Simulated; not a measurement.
All-electron atom: Og in [Rn] 5f14 6d10 7s2 7p6 (a chosen configuration; the ground configuration is not known). All-electron calculation, non-relativistic Kohn-Sham, PBE, spin-polarised, spherical densities, point nucleus; relativity is left out, which matters for an element this heavy. Program: a radial shooting solver on a logarithmic mesh with Libxc functionals.

X-ray form factor f0, the Fourier transform of the density (f0(0) = 118):

| sin(theta)/lambda (1/angstrom) | f0 (electrons) |
|---|---|
| 0.05 | 116.106 |
| 0.1 | 111.325 |
| 0.15 | 105.405 |
| 0.2 | 99.551 |
| 0.25 | 94.143 |
| 0.3 | 89.140 |
| 0.4 | 79.979 |
| 0.5 | 71.884 |
| 0.6 | 65.000 |
| 0.8 | 54.304 |
| 1 | 46.161 |
| 1.25 | 38.429 |
| 1.5 | 32.952 |
| 2 | 25.361 |

Cost: the run behind this took 0.37 s of wall time on one thread (processor not recorded).
